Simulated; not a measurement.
Stretching the Be1–H2 bond and 1 like it together in BeH2 (SMILES [BeH2]) (multiplicity 1 held, fragments rigid). Energies count from the point at 1.330 Å.
Geometry at that point (charge 0, multiplicity 1):
```xyz
3

Be     0.00000     0.00000     0.00000
H      0.00000     0.00000    -1.33009
H      0.00000     0.00000     1.33009
```

R- and RO- levels are restricted; in cc, def2 and unpolarised 6-31G sets they are followed outwards from rest. Unrestricted levels (U-) break spin symmetry where that is lower. Active spaces are followed from a long bond inwards. Full CI gives the lowest state of the spin. Curves can end on different states.

Cores are frozen in the correlated methods.

Run with Gaussian orbitals. Values without a source in brackets are computed.

```json
[
 {"level": "U-MP2/cc-pVDZ", "energy at R = 4.256 Å (kcal/mol)": "141.12"},
 {"level": "R-SCS-MP2/cc-pVDZ", "energy at R = 4.256 Å (kcal/mol)": "…"},
 {"level": "R-CCSD(T)/cc-pVDZ", "energy at R = 4.256 Å (kcal/mol)": "128.83"},
 {"level": "R-CCSDT/cc-pVDZ", "energy at R = 4.256 Å (kcal/mol)": "137.96"},
 {"level": "CASSCF(4,4)/cc-pVDZ", "energy at R = 4.256 Å (kcal/mol)": "128.14"},
 {"level": "FIC-NEVPT4(SD) on CASSCF(4,4)/cc-pVDZ", "energy at R = 4.256 Å (kcal/mol)": "140.78"},
 {"level": "FIC-MRCISD on CASSCF(4,4)/cc-pVDZ", "energy at R = 4.256 Å (kcal/mol)": "138.09"},
 {"level": "FIC-MRCISD+Q on CASSCF(4,4)/cc-pVDZ", "energy at R = 4.256 Å (kcal/mol)": "137.76"},
 {"level": "FCI/cc-pVDZ", "energy at R = 4.256 Å (kcal/mol)": "138.07"}
]
```

With both bonds stretched this far, R-CCSD(T) falls below full CI (128.83 against 138.07 kcal/mol): this is a failure of the method on a closed-shell reference, not the true energy of the stretched bonds.

Q: Fill in the missing entries.

A: 
- R-SCS-MP2/cc-pVDZ, energy at R = 4.256 Å (kcal/mol): 86.18

This lies far below full CI because perturbation theory on a restricted determinant breaks down as the bonds break.

Doubts at one or more of the structures used: a spin-contaminated determinant (U-MP2/cc-pVDZ); a restricted determinant that unrestricted orbitals would lower (R-SCS-MP2/cc-pVDZ, R-CCSD(T)/cc-pVDZ, R-CCSDT/cc-pVDZ); other coupled-cluster roots lie near (R-CCSD(T)/cc-pVDZ, R-CCSDT/cc-pVDZ); T1 above 0.05 (R-CCSD(T)/cc-pVDZ, R-CCSDT/cc-pVDZ).
